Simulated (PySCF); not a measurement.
Unrelated species, one level of theory. Method: PySCF 2.14.0, density-fitted response routines, TDDFT CAM-B3LYP/def2-SVPD, vertical, gas phase, core orbitals frozen in the response. Geometries: GFN2-xTB; one conformer of each isolated species. Triplets are in the Tamm–Dancoff approximation.

Question: Rank by computed lowest singlet excitation energy, highest first.
A. `O=C[SiH2]O[SiH2]O[SiH3]`
B. `F[C@H]1CC=CCC1`
C. `C#C[SiH2]C[SiH3]`
D. `C[C@@]1(CF)[C@@H]2C[C@@H]21`

Answer: D (7.20 eV), B (6.80 eV), C (6.14 eV), A (3.18 eV).

```
                     SMILES  S1 (eV)  T1 (eV)  LUMO (eV)  first f ≥ 0.01 (nm)  HOMO (eV)    S1 mainly
C[C@@]1(CF)[C@@H]2C[C@@H]21     7.20     6.61       1.43                  165      -8.63    H→L (84%)
             F[C@H]1CC=CCC1     6.80     4.46       1.27                  182      -8.46    H→L (83%)
           C#C[SiH2]C[SiH3]     6.14     5.08       0.80                  159      -9.50  H→L+1 (32%)
    O=C[SiH2]O[SiH2]O[SiH3]     3.18     2.49      -0.49                  200      -8.49    H→L (96%)
```

H and L stand for HOMO and LUMO.

- `C[C@@]1(CF)[C@@H]2C[C@@H]21`: Löwdin shares by element: HOMO carbon 75% or more (atoms not listed hold the other 25%); LUMO carbon 43% or more (atoms not listed hold the other 57%).
- `F[C@H]1CC=CCC1`: Löwdin shares by element: HOMO carbon 83% or more (atoms not listed hold the other 17%); LUMO carbon 30% or more, hydrogen 9% or more (atoms not listed hold the other 61%).
- `C#C[SiH2]C[SiH3]`: Löwdin shares by element: HOMO carbon 77%, silicon 8% or more; LUMO silicon 31%, carbon 26% or more (atoms not listed hold the other 42%).
- `O=C[SiH2]O[SiH2]O[SiH3]`: Löwdin shares by element: HOMO oxygen 50% or more, carbon 22%, silicon 11% or more, hydrogen 10% or more; LUMO carbon 40%, oxygen 32% or more, silicon 14% or more, hydrogen 6% or more.

Without π bonds the low states are Rydberg-like; a valence basis with one diffuse set may place them up to an eV too high.

Cost: 4 timed runs behind this (TDDFT CAM-B3LYP/def2-SVPD; inputs of 13 to 16 atoms) took 29 to 99 s of wall time each, on one thread of Arm Neoverse N1 or Intel Xeon Platinum 8488C. The hosts were shared with other jobs, which can slow a run.
